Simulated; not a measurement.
Db, 105 electrons, occupied as [Rn] 5f14 6d3 7s2. All-electron calculation, Dirac Kohn-Sham, BLYP, spin-unpolarised, spherical densities, finite nucleus; open shells are shared between the two j in proportion to 2j + 1; Fermi nuclear charge, rms radius 5.96 fm (estimated from 0.836 A^(1/3) + 0.57 fm). Program: a radial shooting solver on a logarithmic mesh with Libxc functionals.

Unscreened Slater integrals over Kohn-Sham orbitals (cm^-1). Large and small components are both included.

integral          value
F0(6d5/2,6d5/2)   74751
F2(6d5/2,6d5/2)   37183
F4(6d5/2,6d5/2)   23968
F0(6d5/2,6d3/2)   78636
F2(6d5/2,6d3/2)   39202
G2(6d5/2,6d3/2)   39010
G4(6d5/2,6d3/2)   25250
F0(6d5/2,7s1/2)   67430
G2(6d5/2,7s1/2)   28403
F0(6d5/2,5f7/2)   98495
F2(6d5/2,5f7/2)   25047
F4(6d5/2,5f7/2)   11952
G1(6d5/2,5f7/2)   10402
G3(6d5/2,5f7/2)  8280.4
G5(6d5/2,5f7/2)  6369.5
F0(6d3/2,6d3/2)   83131
F2(6d3/2,6d3/2)   41970
F0(6d3/2,7s1/2)   69998
G2(6d3/2,7s1/2)   26721
F0(6d3/2,5f7/2)  107670
F2(6d3/2,5f7/2)   30203
G3(6d3/2,5f7/2)   10903
G5(6d3/2,5f7/2)  8329.1
F0(7s1/2,7s1/2)   63175
F0(7s1/2,5f7/2)   81165
G3(7s1/2,5f7/2)  3482.7
F0(5f7/2,5f7/2)  217740
F2(5f7/2,5f7/2)  108750
F4(5f7/2,5f7/2)   71479
F6(5f7/2,5f7/2)   52697

Time and hardware: the run behind this took 0.22 s of wall time on one thread (processor not recorded).
